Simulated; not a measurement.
Results of a calculation; reference values are marked as such.
The gadolinium ion Gd+, configuration [Xe] 4f7 5d1 6s1 (the NIST ground configuration).

Level of theory: scalar-relativistic Kohn-Sham, MS2 meta-GGA, spin-polarised, spherical densities, finite nucleus; open shells are filled with parallel spins first (spin-orbit coupling, left out, can overturn this in heavy ions); meta-GGA in the generalised Kohn-Sham scheme; Fermi nuclear charge, rms radius 5.1569 fm (a radial shooting solver on a logarithmic mesh with Libxc functionals).

Energy parts (eV):
total: -306674.89
kinetic: 329279.34
electron-nucleus: -747712.43
Hartree: 118511.26
exchange-correlation: -6753.06

Orbitals (lengths in bohr, moments of r in powers of bohr; r(90%) holds 90 % of the orbital's charge):
| orbital | occ. | eigenvalue (eV) | r(90%) | <r^4> |
|---|---|---|---|---|
| 1s up | 1 | -50143.30 | 0.0396 | 1.140e-06 |
| 1s down | 1 | -50143.29 | 0.0396 | 1.140e-06 |
| 2s up | 1 | -8291.662 | 0.144 | 0.0001812 |
| 2s down | 1 | -8291.543 | 0.144 | 0.0001812 |
| 2p up | 3 | -7373.620 | 0.134 | 0.0001357 |
| 2p down | 3 | -7373.520 | 0.134 | 0.0001357 |
| 3s up | 1 | -1848.472 | 0.358 | 0.006997 |
| 3s down | 1 | -1846.661 | 0.357 | 0.006964 |
| 3p up | 3 | -1562.857 | 0.363 | 0.007366 |
| 3p down | 3 | -1560.724 | 0.363 | 0.007327 |
| 3d up | 5 | -1187.168 | 0.345 | 0.005911 |
| 3d down | 5 | -1185.115 | 0.344 | 0.005868 |
| 4s up | 1 | -381.3440 | 0.792 | 0.1717 |
| 4s down | 1 | -375.8343 | 0.792 | 0.1718 |
| 4p up | 3 | -287.0698 | 0.849 | 0.2252 |
| 4p down | 3 | -281.2451 | 0.849 | 0.2255 |
| 4d up | 5 | -156.8968 | 0.954 | 0.3557 |
| 4d down | 5 | -150.4062 | 0.956 | 0.3617 |
| 4f up | 7 | -16.7916 | 1.46 | 2.509 |
| 4f down | 0 | -10.1434 | 1.57 | 3.875 |
| 5s up | 1 | -57.2752 | 1.91 | 5.826 |
| 5s down | 1 | -54.3618 | 1.95 | 6.333 |
| 5p up | 3 | -34.5593 | 2.28 | 11.65 |
| 5p down | 3 | -32.1799 | 2.30 | 12.21 |
| 5d up | 1 | -9.0423 | 3.96 | 104.9 |
| 5d down | 0 | -6.5166 | 4.15 | 130.5 |
| 6s up | 1 | -9.8147 | 5.17 | 306.5 |
| 6p up | 0 | -6.0384 | 6.60 | 805.6 |

The highest occupied level is 5d up at -9.042 eV. The configuration is held as typed, so some empty levels lie below it. The electron density at the nucleus is 6.58e+05 e/bohr^3 (large components only). For comparison, the ionisation energy in NIST's Atomic Spectra Database is 12.08 eV (semi-empirical). In exact Kohn-Sham theory the highest level is minus the ionisation energy, but local and semilocal functionals leave it too shallow, through self-interaction and a potential that decays too fast; potentials with the right tail come closer.

The calculation behind this took 0.24 s (wall time) on one thread (processor not recorded).
